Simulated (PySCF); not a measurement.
Exercise with solution: dipole moment from atomic charges

Si(Me)2 (C2H6Si), SMILES C[Si]C (connectivity only; charge and spin as stated), neutral, multiplicity 1. Atoms are numbered in the order given.

```xyz
9

Si     0.0000     0.0000     0.7558
C     -1.4332    -0.0119    -0.4981
H     -2.3951    -0.2944    -0.0652
H     -1.2398    -0.6190    -1.3894
H     -1.5299     1.0292    -0.8478
C      1.4332     0.0119    -0.4981
H      1.2398     0.6190    -1.3894
H      1.5299    -1.0292    -0.8478
H      2.3951     0.2944    -0.0652
```
Charge 0, spin multiplicity 1.

The structure is a stationary point at TPSSh-D3(BJ)/def2-TZVP. The isomer is the one that the SMILES or the coordinates give; other isomers of the formula were not compared.

Charges (e) from CAM-B3LYP/def2-TZVPD (PySCF):

```
atom     IAO  ESP fit
----  ------  -------
Si1    0.559   -0.290
C2    -0.726    0.343
H3     0.150   -0.082
H4     0.144   -0.091
H5     0.153   -0.025
C6    -0.726    0.343
H7     0.144   -0.091
H8     0.153   -0.025
H9     0.150   -0.082
```

The dipole moment of the full density is 1.26 D.

Question: What dipole moment does each set of point charges give, and which comes closer to that of the density?

Answer: 
μ = Σ q r, and 1 e Å = 4.8032 D.
IAO: Σ q r = (0.000, 0.000, 0.467) e Å, |μ| = 2.24 D.
ESP fit: Σ q r = (0.000, 0.000, -0.255) e Å, |μ| = 1.22 D.
ESP fit comes closer in size. Point charges leave out the atoms' own dipoles (lone pairs, polarised bonds); fits to the potential absorb them, partitions of the density don't.
